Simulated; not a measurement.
Results of a calculation; reference values are marked as such.
Q: All-electron atom: the plutonium ion Pu2+ in [Rn] 5f5 6f1 (not the ground configuration). Code: a radial shooting solver on a logarithmic mesh with Libxc functionals. Model: scalar-relativistic Kohn-Sham, PBE, spin-polarised, spherical densities, finite nucleus; open shells are filled with parallel spins first (spin-orbit coupling, left out, can overturn this in heavy ions); Fermi nuclear charge, rms radius 5.8948 fm. Some entries of the table are withheld. Estimate them.

| orbital | occ. | eigenvalue (eV) | r(max) (bohr) |
|---|---|---|---|
| 1s down | 1 | -122196.6 | 0.007817 |
| 1s up | 1 | -122196.6 | 0.007817 |
| 2s up | 1 | -23056.56 | 0.04673 |
| 2s down | 1 | -23056.55 | 0.04673 |
| 2p up | 3 | -19027.65 | 0.04016 |
| 2p down | 3 | -19027.64 | 0.04016 |
| 3s up | 1 | -5878.184 | 0.1324 |
| 3s down | 1 | -5877.659 | 0.1324 |
| 3p up | 3 | -4764.969 | 0.1357 |
| 3p down | 3 | -4764.420 | 0.1357 |
| 3d up | 5 | -3827.261 | 0.1110 |
| 3d down | 5 | -3826.834 | 0.1110 |
| 4s up | 1 | -1532.099 | 0.2945 |
| 4s down | 1 | -1531.760 | 0.2945 |
| 4p up | 3 | -1168.503 | 0.3157 |
| 4p down | 3 | -1168.224 | 0.3157 |
| 4d up | 5 | -812.4380 | 0.3185 |
| 4d down | 5 | -812.1311 | 0.3186 |
| 4f up | 7 | -439.1750 | 0.2755 |
| 4f down | 7 | -438.6757 | 0.2756 |
| 5s up | 1 | -359.8220 | 0.6089 |
| 5s down | 1 | -358.1129 | 0.6082 |
| 5p up | 3 | -246.3849 | 0.6776 |
| 5p down | 3 | -244.1108 | 0.6763 |
| 5d up | 5 | -129.4480 | 0.7632 |
| 5d down | 5 | -126.6174 | 0.7607 |
| 6s up | 1 | (1) | 1.286 |
| 6s down | 1 | (2) | 1.290 |
| 6p up | 3 | -43.4833 | 1.533 |
| 6p down | 3 | -41.2711 | 1.546 |
| 5f up | 5 | -24.3573 | (3) |
| 5f down | 0 | -21.4403 | (4) |
| 6f up | 1 | -6.3967 | 5.373 |

A: 
(1) 6s up eigenvalue (eV): -71.2299
(2) 6s down eigenvalue (eV): -68.3575
(3) 5f up r(max) (bohr): 0.9809
(4) 5f down r(max) (bohr): 0.9789

Timing: the run behind this took 0.36 s on one thread (processor not recorded).
